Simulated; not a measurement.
C4H8BN can be A, `BCC=C=NC`, or B, `BC(C)N=C=C`.

Gas-phase electronic energies from the program, PBE0-D4/def2-TZVP geometries. CBS: MP2 limit from def2 TZ/QZ plus the TZ coupled-cluster correction, frozen cores. Functionals use def2-TZVPP. B3LYP here is the variant with VWN-RPA as its local correlation; programs differ in this. Each species was taken in one conformer, which may not be the lowest.

A:

```xyz
14

B    -2.927    0.458    0.201
C    -1.422    0.404    0.569
C    -0.549   -0.566   -0.171
C     0.658   -0.288   -0.592
N     1.736    0.012   -1.067
C     2.989   -0.194   -0.369
H    -3.600    1.360    0.611
H    -3.452   -0.428   -0.412
H    -0.970    1.398    0.620
H    -1.507    0.108    1.638
H    -0.941   -1.551   -0.404
H     2.861   -0.644    0.621
H     3.628   -0.836   -0.979
H     3.497    0.767   -0.267
```

B:

```xyz
14

B    -1.394   -0.670   -1.166
C    -0.417    0.234   -0.353
C    -1.321    1.308    0.278
N     0.277   -0.482    0.707
C     1.467   -0.704    0.715
C     2.744   -0.983    0.794
H    -1.842   -0.240   -2.189
H    -1.748   -1.732   -0.752
H     0.299    0.737   -1.017
H    -1.823    1.896   -0.493
H    -2.075    0.858    0.928
H    -0.718    1.982    0.889
H     3.424   -0.300    1.284
H     3.129   -1.903    0.375
```

(1) Which is lower in electronic energy at CCSD(T)/CBS, and by how much? (An estimate is asked.)

(2) Give E(B) − E(A) in kJ/mol with CCSD(T)/def2-TZVPP, B3LYP, PBE-D4, B3LYP-D4, r2SCAN-D4, PBE0-D4, B2PLYP. (An estimate is asked.)

Largest T1 diagnostic: 0.013.

## Answers

(1) Computed: B, by 4.0 kJ/mol.

(2) The calculation gave: CCSD(T)/def2-TZVPP -4.1, B3LYP 0.8, PBE-D4 -0.6, B3LYP-D4 -2.4, r2SCAN-D4 -3.2, PBE0-D4 -0.8, B2PLYP -2.0. The order is the other way round with B3LYP.

The D4 term adds −3.2 kJ/mol with B3LYP and −1.7 kJ/mol with PBE0; it sums over pairs of atoms, weighted by their polarisabilities, and B3LYP, whose exchange is more repulsive, gets the larger term. In def2-TZVPP, CCSD(T) changes the Hartree–Fock value by −3.6 kJ/mol (the triples alone add −0.6 kJ/mol) and MP2 changes it by −5.2 kJ/mol.

Wall times of runs on species here (14 atoms): PBE-D4/def2-TZVPP single point (2 runs), 2.8 to 3 s each; PBE0-D4/def2-TZVPP single point (2 runs), 3.1 to 3.3 s each; r2SCAN-D4/def2-TZVPP single point (2 runs), 4.8 to 5.5 s each; B3LYP-D4/def2-TZVPP single point (2 runs), 5.5 to 6 s each; PBE0-D4/def2-TZVP relaxation (2 runs), 64 to 70 s each; CCSD(T)/def2-TZVPP single point (2 runs), 14 to 15 min each. They ran on 4 threads of Arm Neoverse V2. The hosts were shared with other jobs. The program was a development build.
